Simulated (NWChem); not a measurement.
System: GaH5O2; SMILES of its parts O.[OH][GaH2]

The following NWChem deck was run.

```
start job
memory heap 200 mb stack 900 mb global 1100 mb
geometry units angstroms noautoz
  Ga     0.540890     0.250572     0.017770
  H      1.095967     0.722469    -1.379652
  H      1.302571     0.027203     1.379603
  O     -1.296690     0.557535     0.304916
  H     -1.709909     1.124223    -0.371248
  O     -0.352396    -1.696456    -0.304224
  H     -1.162906    -1.122429    -0.085575
  H     -0.227756    -2.272310     0.475474
end
basis spherical
  Ga library 6-31g*
  H library 6-31g*
  O library 6-31g*
end
dft
  xc pbe0
  iterations 150
end
tddft
  cis
  nroots 6
  notriplet
end
task tddft energy
```

Coordinates come from a PBE-D3(BJ)/def2-SVP optimisation.

Vertical excitations in the gas phase.

Question: Predict the main results of this run. (PBE0/6-31G* (spherical d), TDA.) Quantities: lowest excitation, singlet (eV); oscillator strength of that lowest state; lowest state with f > 0.02, singlet (eV); oscillator strength of that bright state; orbital gap (eV).

Answer: 
| Item | Result |
|---|---|
| lowest excitation, singlet (eV) | 6.52 |
| oscillator strength of that lowest state | 0.003 |
| lowest state with f > 0.02, singlet (eV) | 7.56 |
| oscillator strength of that bright state | 0.045 |
| orbital gap (eV) | 7.89 |
